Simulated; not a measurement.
Several starts with the same atoms were relaxed. [O2Si]−. Multiplicity 2 throughout.

Atoms are numbered as in this geometry, which each start damages in one way:

```xyz
3

O      1.4133    -0.2191     0.0233
Si     0.0022     0.4238     0.0013
O     -1.4155    -0.2047    -0.0246
```
Charge -1, spin multiplicity 2.

Method: r2SCAN0/def2-TZVPD, unrestricted as run.

```csv
,start,first stationary point,final structure,point group,ΔE (kcal/mol)
A,"every atom displaced at random, sigma 0.20 A",minimum,same bonds,C2v,0.0
B,positions of Si2 and O3 exchanged,minimum,"lost O–Si; formed O–O (bonds: 1 O–O, 1 O–Si)",Cs,128.9
C,"every atom displaced at random, sigma 0.10 A",minimum,same bonds,C2v,0.0
D,all coordinates scaled by 1.25,minimum,same bonds,C2v,0.0
E,all coordinates scaled by 0.88,minimum,same bonds,C2v,0.0
F,bond O1-Si2 stretched by 1.4 A,minimum,same bonds,C2v,0.0
G,"every atom displaced at random, sigma 0.30 A",minimum,same bonds,C2v,0.0
```

ΔE is the electronic energy of the final structure above the lowest one found. Bonds are judged by distance (1.2 times the sum of covalent radii, 1.32 for bridging hydrogen, 1.5 where pieces are held stiffly; atoms across a flat four-ring of two O, N, S or halogen bridges, and doubly bridged s-block atoms, are not joined). A few starts can't show that the lowest structure is among them.
